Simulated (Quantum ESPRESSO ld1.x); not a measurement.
Input file for ld1.x (Quantum ESPRESSO 7.5):

```
 &input
    atom='Lr',
    iswitch=1,
    rel=1,
    lsd=1,
    dft='PZ',
    config='[Kr] 4d4 5s0 5p0',
    verbosity='high',
    prefix='ld1',
    max_out_wfc=37,
    file_charge='ld1.rho',
 /
```

Command: `OMP_NUM_THREADS=1 ld1.x < ld1.in > ld1.out`

Output:

```
     Program LD1 v.7.5 starts

     --------------------------- All-electron run ----------------------------

     scalar relativistic calculation

     atomic number is103.00
     dft =PZ   lsd =1 sic =0 latt =0  beta=0.20 tr2=1.0E-14
     Exchange-correlation= PZ
                           (   1   1   0   0   0   0   0)
     mesh =2155 r(mesh) =  99.21319 a.u. xmin = -8.00 dx = 0.00800
     1 Ry =  13.60569312 eV, c = 137.03599908

     n l     nl                  e(Ry)          e(Ha)          e(eV)
     1 0     1S 1( 1.00)  -11612.462550641   -5806.231275321-157995.6018663
     2 0     2S 1( 1.00)   -2493.704509863   -1246.852254931 -33928.5783006
     2 1     2P 1( 3.00)   -2026.474512760   -1013.237256380 -27571.5903422
     3 0     3S 1( 1.00)    -846.229968229    -423.114984115 -11513.5452592
     3 1     3P 1( 3.00)    -718.647896537    -359.323948269  -9777.7027438
     4 0     4S 1( 1.00)    -395.129923862    -197.564961931  -5376.0164878
     4 1     4P 1( 3.00)    -348.806554078    -174.403277039  -4745.7549341
     3 2     3D 1( 5.00)    -631.153886356    -315.576943178  -8587.2860912
     4 2     4D 1( 4.00)    -314.078001104    -157.039000552  -4273.2488997
     5 0     5S 1( 0.00)    -226.916254818    -113.458127409  -3087.3529277
     5 1     5P 1( 0.00)    -205.791444554    -102.895722277  -2799.9352419
     1 0     1S 2( 1.00)  -11612.439078440   -5806.219539220-157995.2825107
     2 0     2S 2( 1.00)   -2493.204798357   -1246.602399178 -33921.7793792
     2 1     2P 2( 3.00)   -2026.013623194   -1013.006811597 -27565.3196202
     3 0     3S 2( 1.00)    -845.877422219    -422.938711109 -11508.7486264
     3 1     3P 2( 3.00)    -718.264317268    -359.132158634  -9772.4838819
     4 0     4S 2( 1.00)    -393.940183408    -196.970091704  -5359.8292443
     4 1     4P 2( 3.00)    -347.636292890    -173.818146445  -4729.8327195
     3 2     3D 2( 5.00)    -630.668810513    -315.334405257  -8580.6862981
     4 2     4D 2( 0.00)    -312.899200727    -156.449600363  -4257.2105035
     5 0     5S 2( 0.00)    -226.291494694    -113.145747347  -3078.8526332
     5 1     5P 2( 0.00)    -205.239998340    -102.619999170  -2792.4324340

     final scf error:  7.1E-15 reached in  26 iterations

     Etot =  -68475.857753 Ry,  -34237.928877 Ha, -931661.506922 eV
     Total magnetization:    4.00 Bohr mag.

     Ekin =   87355.791955 Ry,   43677.895977 Ha, 1188536.097850 eV
     Encl = -166945.315938 Ry,  -83472.657969 Ha,-2271406.736971 eV
     Eh   =   11928.882008 Ry,    5964.441004 Ha,  162300.707896 eV
     Exc  =    -815.215777 Ry,    -407.607889 Ha,  -11091.575697 eV

     normalization and overlap integrals

     s(1S/1S) =  1.000000  <r> =   0.0114  <r2> =    0.0002  r(max) =   0.0065
     s(1S/2S) = -0.072837
     s(1S/3S) = -0.031738
     s(1S/4S) = -0.017697
     s(1S/5S) = -0.011525
     s(2S/2S) =  1.000000  <r> =   0.0478  <r2> =    0.0027  r(max) =   0.0400
     s(2S/3S) = -0.021480
     s(2S/4S) = -0.011330
     s(2S/5S) = -0.007247
     s(2P/2P) =  1.000000  <r> =   0.0463  <r2> =    0.0026  r(max) =   0.0358
     s(2P/3P) = -0.015520
     s(2P/4P) = -0.008028
     s(2P/5P) = -0.005151
     s(3S/3S) =  1.000000  <r> =   0.1227  <r2> =    0.0173  r(max) =   0.1141
     s(3S/4S) = -0.008602
     s(3S/5S) = -0.005179
     s(3P/3P) =  1.000000  <r> =   0.1293  <r2> =    0.0194  r(max) =   0.1197
     s(3P/4P) = -0.007048
     s(3P/5P) = -0.004232
     s(4S/4S) =  1.000000  <r> =   0.2468  <r2> =    0.0686  r(max) =   0.2440
     s(4S/5S) = -0.004248
     s(4P/4P) =  1.000000  <r> =   0.2639  <r2> =    0.0790  r(max) =   0.2622
     s(4P/5P) = -0.003679
     s(3D/3D) =  1.000000  <r> =   0.1179  <r2> =    0.0162  r(max) =   0.0980
     s(3D/4D) = -0.005281
     s(4D/4D) =  1.000000  <r> =   0.2623  <r2> =    0.0788  r(max) =   0.2560
     s(5S/5S) =  1.000000  <r> =   0.4214  <r2> =    0.1987  r(max) =   0.4340
     s(5P/5P) =  1.000000  <r> =   0.4490  <r2> =    0.2265  r(max) =   0.4664
     s(1S/1S) =  1.000000  <r> =   0.0114  <r2> =    0.0002  r(max) =   0.0065
     s(1S/2S) = -0.072843
     s(1S/3S) = -0.031739
     s(1S/4S) = -0.017698
     s(1S/5S) = -0.011498
     s(2S/2S) =  1.000000  <r> =   0.0478  <r2> =    0.0027  r(max) =   0.0400
     s(2S/3S) = -0.021483
     s(2S/4S) = -0.011331
     s(2S/5S) = -0.007231
     s(2P/2P) =  1.000000  <r> =   0.0463  <r2> =    0.0026  r(max) =   0.0358
     s(2P/3P) = -0.015525
     s(2P/4P) = -0.008022
     s(2P/5P) = -0.005139
     s(3S/3S) =  1.000000  <r> =   0.1226  <r2> =    0.0172  r(max) =   0.1141
     s(3S/4S) = -0.008603
     s(3S/5S) = -0.005168
     s(3P/3P) =  1.000000  <r> =   0.1292  <r2> =    0.0194  r(max) =   0.1197
     s(3P/4P) = -0.007045
     s(3P/5P) = -0.004225
     s(4S/4S) =  1.000000  <r> =   0.2468  <r2> =    0.0687  r(max) =   0.2420
     s(4S/5S) = -0.004240
     s(4P/4P) =  1.000000  <r> =   0.2640  <r2> =    0.0790  r(max) =   0.2601
     s(4P/5P) = -0.003669
     s(3D/3D) =  1.000000  <r> =   0.1179  <r2> =    0.0162  r(max) =   0.0980
     s(3D/4D) = -0.005278
     s(4D/4D) =  1.000000  <r> =   0.2625  <r2> =    0.0789  r(max) =   0.2560
     s(5S/5S) =  1.000000  <r> =   0.4221  <r2> =    0.1994  r(max) =   0.4340
     s(5P/5P) =  1.000000  <r> =   0.4499  <r2> =    0.2274  r(max) =   0.4664

     ------------------------ End of All-electron run ------------------------
```

Run on one thread of a shared host, so times are rough (Intel(R) Xeon(R) Processor @ 2.60GHz): 0.86 s of CPU time, 0.91 s wall, 26 iterations on 2155 mesh points.
